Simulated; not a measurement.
C3H9NSi, SMILES `CNC1C[SiH2]1`. Total charge 0; spin multiplicity 1.

```xyz
14

C     1.354   -0.189    1.491
N     0.583   -0.814    0.436
C     0.136    0.106   -0.565
C    -1.136    0.900   -0.200
Si   -1.366   -0.308   -1.578
H     1.686   -0.947    2.204
H     0.723    0.522    2.030
H     2.237    0.360    1.127
H     1.102   -1.571    0.015
H     0.904    0.728   -1.042
H    -1.125    1.967   -0.394
H    -1.565    0.636    0.762
H    -2.080   -1.574   -1.316
H    -1.452    0.184   -2.970
```

Task: List the harmonic frequencies (cm⁻¹, unscaled) at PBE0-D4/def2-TZVP. (An estimate is asked.)

Result: The calculation gave: 117, 165, 216, 316, 418, 478, 538, 616, 653, 717, 772, 817, 873, 914, 967, 1008, 1043, 1113, 1146, 1184, 1218, 1349, 1407, 1446, 1466, 1482, 1510, 2256, 2281, 2966, 3015, 3078, 3123, 3134, 3220, 3571.

Task: Is this a minimum?

Result: Yes, all 36 modes are real.

Task: Give the ideal-gas thermochemistry at 298.15 K and 1 bar (rigid rotor, harmonic oscillator; point group C1, symmetry number 1).

Result: Zero-point energy 302.6 kJ/mol; H(298) − E = 322.7 kJ/mol; entropy 331.1 J/(mol·K), of which translation 164.6, rotation 110.0, vibration 56.5; G(298) − E = 224.0 kJ/mol.

Task: And at 400, 500, 600, 800 and 1000 K?

Result: 
| T (K) | H − E (kJ/mol) | S (J/mol/K) | G − E (kJ/mol) |
| --- | --- | --- | --- |
| 400 | 335.7 | 368.5 | 188.3 |
| 500 | 351.4 | 403.3 | 149.7 |
| 600 | 369.3 | 436.0 | 107.7 |
| 800 | 410.8 | 495.4 | 14.5 |
| 1000 | 457.7 | 547.7 | -89.9 |

Wall-clock times of runs on this molecule (14 atoms): PBE0-D4/def2-TZVP relaxation, 38 s; PBE0-D4/def2-TZVP vibrational analysis, 3.7 min. They ran on 4 threads (processor not recorded). The program was a development build.
